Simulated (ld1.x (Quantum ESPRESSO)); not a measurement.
# Logarithmic derivatives: actinium (Ac), PAW

```
Element                 : Ac (Z = 89)
Generator               : ld1.x (Quantum ESPRESSO) 7.5
Type                    : PAW
Functional              : PBEsol
Relativity              : scalar-relativistic
Frozen core             : [Xe] 4f14 5d10
Valence charge          : 11
Reference configuration : 5f0 6s2 6p6 6d1 7s1.75 7p0.25
Partial waves           : 6s (bound): rcut 2.50, rcutus 2.65 bohr; 7s (bound): rcut 2.50, rcutus 2.65 bohr; 6p (bound): rcut 2.55, rcutus 3.20 bohr; 7p (bound): rcut 2.55, rcutus 3.20 bohr; 6d (bound): rcut 3.55, rcutus 4.55 bohr; 6d channel at 3.1 Ry: rcut 3.55, rcutus 4.55 bohr; 5f (bound, empty): rcut 1.85, rcutus 2.05 bohr; 5f channel at 0.4 Ry: rcut 1.85, rcutus 2.05 bohr
Local potential         : all-electron potential smoothed inside 1.84 bohr (lloc = -1)
Core correction         : Bessel-smoothed model core, default radius (core density twice the valence density)
Augmentation charge     : BESSEL, radius 1.95 bohr
```

The phase is arctan(r·u′/u) with u = r·R(r), unwrapped; energies in Ry, scanned from -5 to 5 Ry. A pole is an energy at which the radial function vanishes at the test radius. The pseudo phase is shifted by a multiple of π to meet the all-electron one at the reference energy, and phase errors are pseudo minus all-electron; the curves can meet again beyond the range given. Levels narrower than the energy grid can be missing from the lists of poles. Where the grid stepped over a known ghost or core level, its pole and its step of π were put in at the level’s energy.

```csv
channel,radius (bohr),reference energy (Ry),"poles, all-electron","poles, pseudo",unbroken range about the reference energy with phases within 0.05 rad,phase error 1 Ry above the reference energy (rad)
s,4.98,-0.31,"0.06, 2.46","-3.71, 0.06, 2.47",-3.7 to 3.9,+0.001
p,4.98,-0.10,"-1.50, 0.67, 3.34","-1.50, 0.61, 2.04",-2.2 to 0.8,-0.063
d,4.98,-0.19,"-0.04, 1.77, 4.73","-0.04, 1.71, 4.02",below 0.5,-0.161
f,4.98,-0.02,"0.01, 1.33, 3.57","0.01, 1.33, 3.56",below 4.8,-0.000
```

Note: ghost state, extra bound levels that the all-electron valence spectrum of the same l lacks: s at -50.5 eV (p not tested). A true bound ghost makes a file unfit for plane-wave use. Its overlap operator is not positive definite in a basis up to 400 Ry (lowest eigenvalue p -0.19), so the file is unfit for use: the generalised eigenproblem breaks down once the basis is large enough, and its test numbers describe a broken file.

Phases in the p channel:

```json
{"E (Ry)": "-5.00", "all-electron": "1.478", "pseudo": "1.478"}
{"E (Ry)": "-4.74", "all-electron": "1.476", "pseudo": "1.476"}
{"E (Ry)": "-4.48", "all-electron": "1.472", "pseudo": "1.472"}
{"E (Ry)": "-4.22", "all-electron": "1.469", "pseudo": "1.469"}
{"E (Ry)": "-3.96", "all-electron": "1.466", "pseudo": "1.466"}
{"E (Ry)": "-3.70", "all-electron": "1.462", "pseudo": "1.462"}
{"E (Ry)": "-3.44", "all-electron": "1.457", "pseudo": "1.457"}
{"E (Ry)": "-3.18", "all-electron": "1.452", "pseudo": "1.452"}
{"E (Ry)": "-2.92", "all-electron": "1.446", "pseudo": "1.446"}
{"E (Ry)": "-2.66", "all-electron": "1.440", "pseudo": "1.440"}
{"E (Ry)": "-2.40", "all-electron": "1.431", "pseudo": "1.432"}
{"E (Ry)": "-2.14", "all-electron": "1.421", "pseudo": "1.415"}
{"E (Ry)": "-1.88", "all-electron": "1.407", "pseudo": "1.406"}
{"E (Ry)": "-1.62", "all-electron": "1.380", "pseudo": "1.379"}
{"E (Ry)": "-1.36", "all-electron": "-1.750", "pseudo": "-1.751"}
{"E (Ry)": "-1.10", "all-electron": "-1.786", "pseudo": "-1.787"}
{"E (Ry)": "-0.84", "all-electron": "-1.832", "pseudo": "-1.833"}
{"E (Ry)": "-0.58", "all-electron": "-1.914", "pseudo": "-1.916"}
{"E (Ry)": "-0.32", "all-electron": "-2.128", "pseudo": "-2.130"}
{"E (Ry)": "-0.06", "all-electron": "-3.228", "pseudo": "-3.229"}
{"E (Ry)": "0.20", "all-electron": "-4.396", "pseudo": "-4.404"}
{"E (Ry)": "0.46", "all-electron": "-4.628", "pseudo": "-4.643"}
{"E (Ry)": "0.72", "all-electron": "-4.726", "pseudo": "-4.758"}
{"E (Ry)": "0.98", "all-electron": "-4.798", "pseudo": "-4.888"}
{"E (Ry)": "1.24", "all-electron": "-4.878", "pseudo": "-5.523"}
{"E (Ry)": "1.50", "all-electron": "-5.022", "pseudo": "-7.590"}
{"E (Ry)": "1.76", "all-electron": "-5.572", "pseudo": "-7.780"}
{"E (Ry)": "2.02", "all-electron": "-7.240", "pseudo": "-7.850"}
{"E (Ry)": "2.28", "all-electron": "-7.617", "pseudo": "-7.898"}
{"E (Ry)": "2.54", "all-electron": "-7.730", "pseudo": "-7.944"}
{"E (Ry)": "2.80", "all-electron": "-7.786", "pseudo": "-8.004"}
{"E (Ry)": "3.06", "all-electron": "-7.823", "pseudo": "-8.107"}
{"E (Ry)": "3.32", "all-electron": "-7.852", "pseudo": "-8.394"}
{"E (Ry)": "3.58", "all-electron": "-7.878", "pseudo": "-9.789"}
{"E (Ry)": "3.84", "all-electron": "-7.904", "pseudo": "-10.613"}
{"E (Ry)": "4.10", "all-electron": "-7.936", "pseudo": "-10.791"}
{"E (Ry)": "4.36", "all-electron": "-7.980", "pseudo": "-10.865"}
{"E (Ry)": "4.62", "all-electron": "-8.060", "pseudo": "-10.907"}
{"E (Ry)": "4.88", "all-electron": "-8.288", "pseudo": "-10.935"}
```

The run behind this needed 2.5 s of wall time on one thread (processor not recorded).
